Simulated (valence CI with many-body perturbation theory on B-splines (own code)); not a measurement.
**Ac24+: calculated level list**

Computed by valence CI with perturbative core correlation (CI+MBPT): five valence electrons over a frozen Dirac-Fock core [Kr] 4d10 4f14, a basis of 9 s, 9 p, 8 d, 6 f, 3 g, 1 h functions for each j, with the one-electron correlation potential Σ1, the two-electron term Σ2, the three-electron term Σ3, Breit, model QED; selected CI, second order for the rest (own B-spline code, finite nucleus).

No measured levels were compared; by estimate levels hold to about 250 cm⁻¹ or 0.2 % of their energy and the worst to 1 %, as in measured heavy ions of charge 2 to 7; those with d or f electrons hold less well. The list stops below the first excitations out of the core.

Levels 1 to 10 of 10, with energies above the lowest level, (5s^2 5p1/2^2 5p3/2) J=3/2. "Leading %" is the weight of the configuration and term that name the level; weights of strongly mixed levels are sums over their largest components and can fall short. In the jj column 3d3/2^4 stands for four electrons in 3d with j = 3/2.

```
No.  Configuration  Term    J  E (eV)  Leading %                 Leading jj      g    Second component
  1        5s2.5p3   2P°  3/2    0.00         47  5s^2 5p1/2^2 5p3/2 (99 %)  1.367    26 % 5s2.5p3 4S°
  2        5s2.5p3   4S°  3/2   50.19         54  5s^2 5p1/2 5p3/2^2 (99 %)  1.458    45 % 5s2.5p3 2D°
  3        5s2.5p3   2D°  5/2   53.27         99  5s^2 5p1/2 5p3/2^2 (99 %)  1.198                    
  4        5s2.5p3   2P°  1/2   57.17         99  5s^2 5p1/2 5p3/2^2 (99 %)  0.663                    
  5     5s2.5p2.5d    2D  3/2   93.87         38  5s^2 5p1/2^2 5d3/2 (97 %)  0.794  34 % 5s2.5p2.5d 4F
  6         5s.5p4    4P  5/2  104.83         24  5s^2 5p1/2^2 5d5/2 (65 %)  1.315  19 % 5s2.5p2.5d 2D
  7        5s2.5p3   2P°  3/2  107.98         52        5s^2 5p3/2^3 (98 %)  1.306    28 % 5s2.5p3 2D°
  8         5s.5p4    4P  5/2  112.48         47  5s 5p1/2^2 5p3/2^2 (64 %)  1.374      17 % 5s.5p4 2D
  9         5s.5p4    2S  1/2  118.62         58  5s 5p1/2^2 5p3/2^2 (94 %)  2.112      30 % 5s.5p4 4P
 10         5s.5p4    2P  3/2  119.62         40  5s 5p1/2^2 5p3/2^2 (89 %)  1.175      34 % 5s.5p4 2D
```

The ionisation energy to 5s2.5p2 3P_0 of the next ion comes out as 682.83 eV (NIST: 710 ± 40 eV (theoretical)). All 10 levels together are meant to be complete up to 120.20 eV.

The run behind this took 1.9 min of wall time on one thread of Arm Neoverse V2. The host was shared with other jobs, which can slow a run.
